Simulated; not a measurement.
Reactions of CH5ClGeS, SMILES `C[S][GeH2][Cl]`.

Program: an electronic-structure code. Geometries: PBE0-D4/def2-TZVP. ΔE: electronic, gas phase. CCSD(T)/CBS adds triple-zeta CCSD(T) − MP2 to the extrapolated MP2 energy (def2 sets, frozen cores). This one scheme is used for every species. Double bonds are as drawn, so ΔE can hold a change between cis and trans. DFT in def2-TZVPP. For Ge outer-core shells are correlated without core-valence functions, which leaves a few kJ/mol of doubt a bond. Scalar relativity is left out up to krypton. One conformer a species, not always the lowest.

```
                                                                 reaction  ωB97M-V (eV)  CCSD(T)/CBS(def2) (eV)
`C[S][GeH2][Cl]` + `N[Si](F)(F)Cl` → `F[Si](F)(Cl)[NH][GeH2][Cl]` + CH₃SH          0.31                    0.31
         `C[S][GeH2][Cl]` + `S[SiH2]Cl` → `Cl[SiH2][S][GeH2][Cl]` + CH₃SH         -0.04                   -0.04
               `C[S][GeH2][Cl]` + `OB(O)F` → `COB(O)F` + `[SH][GeH2][Cl]`          0.45                    0.49
     `C[S][GeH2][Cl]` + `CN[SiH2]Cl` → `C[N]([SiH2]Cl)[GeH2][Cl]` + CH₃SH          0.34                    0.30
             `C[S][GeH2][Cl]` + `C/C=C/C` → `C/C=C/CC` + `[SH][GeH2][Cl]`         -0.08                   -0.08
                     `C[S][GeH2][Cl]` + `CC` → `C[CH2][GeH2][Cl]` + CH₃SH          0.64                    0.62
```

Largest T1 diagnostic: 0.012, for `OB(O)F`.

Wall-clock times of runs on species here (6 to 15 atoms): PBE0-D4/def2-TZVPP single point (15 runs), 0.35 to 15 s each on 2 to 4 threads, plus one NVIDIA H100 GPU for 3 of the runs; PBE0-D4/def2-TZVP vibrational analysis (11 runs), 7.5 s to 2.7 min each on 2 to 4 threads. They ran on various AMD EPYC, Arm Neoverse and Intel Xeon processors (where recorded). Some hosts and some GPUs were shared with other jobs. The program was a development build.
